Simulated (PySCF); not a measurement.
A species of formula C5H8F2O has this rotational fingerprint, computed with CAM-B3LYP/def2-SVPD in PySCF (dipole) on a GFN2-xTB geometry, gas phase:

- Rotational constants: A = 3425, B = 1326, C = 1077 MHz
- Dipole components: |μa| = 1.41 D, |μb| = 0.95 D, |μc| = 1.30 D
- Inertial defect: -59.64 u·Å²
- κ: -0.79

**Question.** Which structure is it? (One computed conformer of each.)
A. `[CH2:1]=[CH:2][C@H:3]([O:4][CH3:5])[CH:6]([F:7])[F:8]` with C1–C2–C3–O4 0°, C2–C3–O4–C5 160°, C2–C3–C6–F7 -163°
B. `[CH3:1][CH2:2][C@@:3]([CH3:4])([F:5])[C:6](=[O:7])[F:8]` with C1–C2–C3–C4 180°, C2–C3–C6–O7 67°
C. `[F:1][CH2:2][O:3][C@@H:4]1[CH2:5][CH2:6][C@H:7]1[F:8]` with F1–C2–O3–C4 72°, C2–O3–C4–C5 -178°, O3–C4–C5–C6 -133°, C4–C5–C6–C7 14°, C5–C6–C7–F8 -132°, O3–C4–C7–C6 131°

**Answer.** C. It is FCO[C@@H]1CC[C@H]1F, an asymmetric top, point group C1. The candidates at the same level (rigid rotor, commonest isotopes):

| SMILES | A (MHz) | B (MHz) | C (MHz) | μa (D) | μb (D) | μc (D) | Δ (u·Å²) | point group | rotor |
| --- | --- | --- | --- | --- | --- | --- | --- | --- | --- |
| C=C[C@H](OC)C(F)F | 2318 | 1885 | 1098 | 1.05 | 0.93 | 0.14 | -25.96 | C1 | asymmetric top |
| FCO[C@@H]1CC[C@H]1F | 3425 | 1326 | 1077 | 1.41 | 0.95 | 1.30 | -59.64 | C1 | asymmetric top |
| CC[C@@](C)(F)C(=O)F | 2254 | 1883 | 1649 | 2.38 | 1.11 | 1.09 | -186.05 | C1 | asymmetric top |

`C=C[C@H](OC)C(F)F` has B 42 % too high; `CC[C@@](C)(F)C(=O)F` has C 53 % too high. No structure here is proved a minimum.

Cost: 3 timed runs behind this (TDDFT CAM-B3LYP/def2-SVPD; inputs of 16 atoms) took 58 s to 2.6 min of wall time each, on one thread of various Arm Neoverse and Intel Xeon processors. The hosts were shared with other jobs.
